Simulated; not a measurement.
Problem. Coulomb parameter of the 3d shell of the manganese ion Mn+ in the model configuration [Ar] 3d5 4s1, as a second difference U = [E(n + 1) + E(n - 1) - 2 E(n)] / (1)^2 with all orbitals relaxed. "Bare": the charge of the atom changes with n. "Screened": the 4s shell takes up the change at fixed total charge, which measures U(3d,3d) + U(4s,4s) - 2 U(3d,4s). All-electron calculation, scalar-relativistic Kohn-Sham, PBE, spin-unpolarised, spherical densities, finite nucleus; Fermi nuclear charge, rms radius 3.7057 fm. Program: a radial shooting solver on a logarithmic mesh with Libxc functionals. Estimate both.

Solution. U(bare) = 13.511 eV, U(screened by 4s) = 3.168 eV, against the Slater integral F0(3d,3d) = 21.483 eV with frozen orbitals.

Cost: 5 timed runs behind this needed 0.11 to 0.13 s of wall time each (median 0.11 s), on one thread (processor not recorded).
